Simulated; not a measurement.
A made-up structure of CHBFI, closed shell:

F1  (0.841, 1.590, -0.363)
C2  (-0.098, 0.687, -0.013)
B3  (0.084, -0.699, 0.018)
I4  (0.223, -2.719, 0.104)
H5  (1.124, 2.115, 0.324)
(Å)

It is relaxed with PBE-D4/def2-SVP and then PBE0-D4/def2-TZVP. Atoms count as bonded within 1.22 times the sum of their covalent radii (H–H: 0.88 Å). The end point is not checked to be a true minimum.

Task: Does its bonding change? (A judgement: the text doesn't fix the answer.)

Result: The calculation gives: Yes. Formed: C2–H5; broken: F1–H5.

Where it ends: The first stage lowers the energy by 5.04 eV in 24 steps. It ends as CHBFI ([F][CH][B][I]):
```xyz
5
angstrom
F 1.4284 1.5264 -0.7663
C 0.5393 0.8817 0.0159
B 0.3178 -0.4990 0.0228
I -0.0937 -2.4805 0.1255
H -0.0181 1.5473 0.6710
```

Labels in which every atom is bracketed show which atoms are joined, not bond orders.

For scale, one of the runs: PBE0-D4/def2-TZVP relaxation, 149 basis functions, launched by `dft run in.yaml --threads 2 --pin off --events-out ev --progress --plain --max-ram 4352MiB`. The run took about 28 s on 2 CPU threads of an Arm Neoverse V2 (shared host).
